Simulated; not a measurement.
`[SiH3][Zn][GaH2]` + HCl → `[SiH3][Zn][Cl]` + `[GaH3]`  (cleavage of the Zn–Ga bond)

Gas-phase electronic energies from the program, PBE0-D4/def2-TZVP geometries. CCSD(T)/CBS is the MP2 limit (def2-TZVPP, def2-QZVPP) plus CCSD(T) − MP2 in def2-TZVPP, frozen cores. This one scheme is used for every species. Functionals use def2-TZVPP. For Ga outer-core shells are correlated without core-valence functions, which leaves a few kJ/mol of doubt a bond. Scalar relativity is left out up to krypton.

CCSD(T)/CBS gives -110.1 kJ/mol.

(1) Another level gave -113.9 kJ/mol. Which?
A. RPA@PBE/def2-TZVPP
B. BHLYP-D4/def2-TZVPP
C. PBE/def2-TZVPP
D. CCSD/def2-TZVPP

Largest T1 diagnostic among the species: 0.014.

Results:

(1) B. BHLYP-D4 -113.9, RPA@PBE/def2-TZVPP -102.2, CCSD/def2-TZVPP -108.5, PBE -96.3 kJ/mol.

At CCSD(T), def2-SVP lies +14.3 kJ/mol from the extrapolated value and def2-TZVPP +3.6 kJ/mol. Leaving LDA and LC-ωPBE aside and taking each functional with its dispersion term where it has one, the values, not all of them listed here, spread over 22.3 kJ/mol, from B97M-V to PBE-D4. From BLYP to BHLYP (50 % exact exchange), in def2-TZVPP and without D4, ΔE moves by −15.4 kJ/mol.

CCSD(T)/CBS has its own doubt, a few kJ/mol and more with outer-core shells, so smaller differences from it don't rank the levels.

Wall-clock times of runs on species here (2 to 8 atoms): CCSD(T)/def2-SVP single point (2 runs), 0.1 to 0.65 s each on 2 threads; PBE0-D4/def2-TZVP vibrational analysis (4 runs), 1.5 s to 1.8 min each on 2 to 4 threads. They ran on Arm Neoverse V1 or Arm Neoverse V2 (where recorded). Some hosts were shared, so the times are rough. The program was a development build.
